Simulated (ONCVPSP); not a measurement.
Reading a pseudo-wave (Fr)

Columns: radius, all-electron u(r) and pseudo u(r) of the 6s shell (level -28.46 eV) of francium in the configuration [Xe] 4f14 5d10 6s2 6p6 7s1; PBE, scalar-relativistic, ONCV scheme, ONCVPSP 4.0.1.

| r (bohr) | all-electron | pseudo |
| --- | --- | --- |
| 0.168 | -0.0527 | 0.0790 |
| 0.335 | 0.2190 | 0.1645 |
| 0.503 | -0.3670 | 0.2618 |
| 0.670 | -0.4461 | 0.3705 |
| 0.838 | -0.1074 | 0.4871 |
| 1.005 | 0.3067 | 0.6009 |
| 1.172 | 0.6274 | 0.7009 |
| 1.340 | 0.8176 | 0.7761 |
| 1.508 | 0.8942 | 0.8181 |
| 1.675 | 0.8908 | 0.8242 |
| 1.842 | 0.8377 | 0.7962 |
| 2.010 | 0.7572 | 0.7393 |
| 2.178 | 0.6654 | 0.6613 |
| 2.345 | 0.5734 | 0.5732 |
| 2.512 | 0.4864 | 0.4864 |
| 2.680 | 0.4072 | 0.4072 |
| 2.848 | 0.3377 | 0.3376 |
| 3.015 | 0.2782 | 0.2782 |
| 3.182 | 0.2278 | 0.2278 |
| 3.350 | 0.1854 | 0.1853 |
| 3.518 | 0.1502 | 0.1502 |
| 3.685 | 0.1215 | 0.1215 |
| 3.852 | 0.0980 | 0.0980 |
| 4.020 | 0.0787 | 0.0787 |
| 4.188 | 0.0631 | 0.0631 |
| 4.355 | 0.0506 | 0.0506 |

Task: How many radial nodes do the two functions have?

Result: The all-electron 6s function has n − l − 1 = 5 (the table is too coarse to show those close to the nucleus); the pseudo-wave has 0, since the states of the same l below it are removed with the core.

Task: At about which radius was the pseudo-wave matched?

Result: 2.40 bohr, where the columns begin to agree (steps of 0.17 bohr).

Task: Where does each function peak?

Result: Outermost all-electron maximum near 1.51 bohr, pseudo maximum near 1.68 bohr (to the table’s step).

Task: Is the pseudo-wave norm-conserving?

Result: Yes: the ONCV scheme keeps the norm inside the radius equal to the all-electron one, which fixes the energy derivative of the logarithmic derivative at the level.

The ONCVPSP run behind this took 5.1 s of wall time on one thread (processor not recorded).
